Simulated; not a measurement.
Th4+, configuration [Rn]. Calculated with a radial shooting solver on a logarithmic mesh with Libxc functionals: Dirac Kohn-Sham, exchange-only LDA, spin-unpolarised, spherical densities, finite nucleus; Fermi nuclear charge, rms radius 5.7848 fm.

Spin-orbit splittings of the eigenvalues, e(l+1/2) - e(l-1/2), with zeta = 2 splitting/(2l+1) and mean radii in bohr:

shell  occ.  splitting (eV)  zeta (eV)  <r> j=l-1/2  <r> j=l+1/2
2p        6            3429       2286      0.04747      0.05743
3p        6           785.1      523.4       0.1431       0.1611
3d       10           161.3      64.51       0.1390       0.1444
4p        6           202.6      135.1       0.3304       0.3667
4d       10           37.49      15.00       0.3645       0.3755
4f       14           9.559      2.731       0.3677       0.3732
5p        6           46.75      31.17       0.7282       0.8078
5d       10           6.878      2.751       0.9132       0.9417
6p        6           8.445      5.630        1.680        1.872

Timing: the run behind this needed 0.18 s (wall time) on one thread (processor not recorded).
